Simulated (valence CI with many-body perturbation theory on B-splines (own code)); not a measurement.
## Ra⁵⁷⁺: one-electron terms

Level of theory: valence CI with perturbative core correlation (CI+MBPT): three valence electrons over a frozen Dirac-Fock core [Ar] 3d10, radial functions for each j: 11 s, 11 p, 10 d, 8 f, 5 g, 2 h, with the one-electron correlation potential Σ1 (screened to all orders), the two-electron term Σ2, the three-electron term Σ3, Breit, model QED; selected single and double excitations, second order for the rest, scaled by the run's own slope (own B-spline code, finite nucleus).

The last digits are not significant, and no measured levels were compared; by estimate large intervals hold to a few tenths of a per cent, small ones and those within an open d or f shell to about a per cent.

These are the spectroscopic orbitals of the CI (the correlating ones are not listed), shaped by the core and the other valence electrons. h is the expectation value of the core's Dirac-Fock operator, without the valence repulsion; Σ1 is computed up to l = 3 at one energy for each symmetry, that of its lowest orbital but kept below the first core excitation, so for empty shells it is not the orbital's own correlation shift; Breit and QED include the response of the core, and the two lowest orbitals of each symmetry also the frequency dependence of Breit exchange, which makes a step in that column.

```csv
Orbital,h (hartree),Σ1 (cm⁻¹),Breit (cm⁻¹),QED (cm⁻¹),⟨r⟩ (bohr)
4s1/2,-148.66,-16333,30906,23583,0.3067
5s1/2,-89.538,-6055,14011,11010,0.5096
6s1/2,-59.835,-2972,7365,5939,0.7656
7s1/2,-42.799,-1705,4403,3576,1.073
8s1/2,-32.126,-1075,2843,2319,1.431
9s1/2,-25,-724,1943,1589,1.841
4p1/2,-143.69,-17762,48451,2501,0.3015
5p1/2,-87.096,-6615,22130,1180,0.5091
6p1/2,-58.474,-3297,11795,649,0.7681
7p1/2,-41.966,-1906,7112,395,1.079
8p1/2,-31.58,-1208,4618,258,1.441
9p1/2,-24.622,-816,3168,177,1.855
4p3/2,-134.26,-14284,26107,3932,0.3242
5p3/2,-82.618,-5730,12176,1875,0.5379
6p3/2,-55.995,-2947,7442,1040,0.8031
7p3/2,-40.452,-1734,4531,637,1.120
8p3/2,-30.588,-1112,2963,418,1.488
9p3/2,-23.938,-757,2044,289,1.908
4d3/2,-126.92,-17024,21915,-903,0.3095
5d3/2,-79.082,-6619,10369,-391,0.5293
6d3/2,-54.026,-3379,5716,-207,0.8002
7d3/2,-39.244,-1984,3494,-124,1.123
8d3/2,-29.794,-1271,2292,-79.9,1.497
4d5/2,-124.95,-15661,14026,116,0.3155
5d5/2,-78.113,-6084,6358,94.9,0.5367
6d5/2,-53.478,-3110,3523,64.0,0.8090
7d5/2,-38.904,-1828,2134,43.3,1.133
8d5/2,-29.569,-1172,1392,30.1,1.509
4f5/2,-117.26,-16145,9737,-740,0.2828
5f5/2,-74.667,-5322,4143,-352,0.5109
6f5/2,-51.601,-2670,2168,-196,0.7890
7f5/2,-37.763,-1574,1294,-121,1.118
4f7/2,-116.67,-15124,4504,-311,0.2853
5f7/2,-74.34,-5010,1971,-133,0.5140
6f7/2,-51.408,-2529,1069,-70.9,0.7926
7f7/2,-37.64,-1498,647,-42.6,1.123
5g7/2,-72.472,,535,-95.6,0.4634
6g7/2,-50.366,,428,-65.0,0.7447
7g7/2,-36.999,,297,-44.0,1.078
5g9/2,-72.332,,55.9,4.8,0.4650
6g9/2,-50.283,,47.1,-6.0,0.7464
7g9/2,-36.946,,30.5,-6.5,1.080
6h9/2,-50.081,,,,0.6680
6h11/2,-50.028,,,,0.6691
```

Among the shells of the start configuration 4s2 4p1, Σ1 is largest in size for 4p1/2, where it is 0.056 % of h.

Lowest root of each symmetry, sizes in configuration state functions:

```
   J  Parity  Roots  Reference  Variational  Second order  Change by selected CI (cm⁻¹)  Change by second order (cm⁻¹)
 1/2    even     13         79         9549          9168                         -3204                              0
 3/2    even     21        133        16726         12663                         -1997                              0
 5/2    even     23        148        20923         15908                         -2744                              0
 7/2    even     16        121        19842         18223                         -3796                             -3
 9/2    even      9         83        14281         19998                         -4439                             -3
11/2    even      2         40         7560         15695                         -2758                             -5
 1/2     odd     14         79        10756          6676                         -3238                              0
 3/2     odd     25        131        19625         12756                         -2999                              0
 5/2     odd     26        139        23451         13352                         -2988                             -1
 7/2     odd     22        118        22871         15253                         -3140                             -1
 9/2     odd     13         77        18728         15511                         -1776                             -1
11/2     odd      6         41        12089         15257                         -4703                             -3
13/2     odd      2         14         6158         13353                         -4094                             -3
```

The run behind this took 86 s of wall time on one thread of Arm Neoverse V2. The host was shared, so the time is rough.
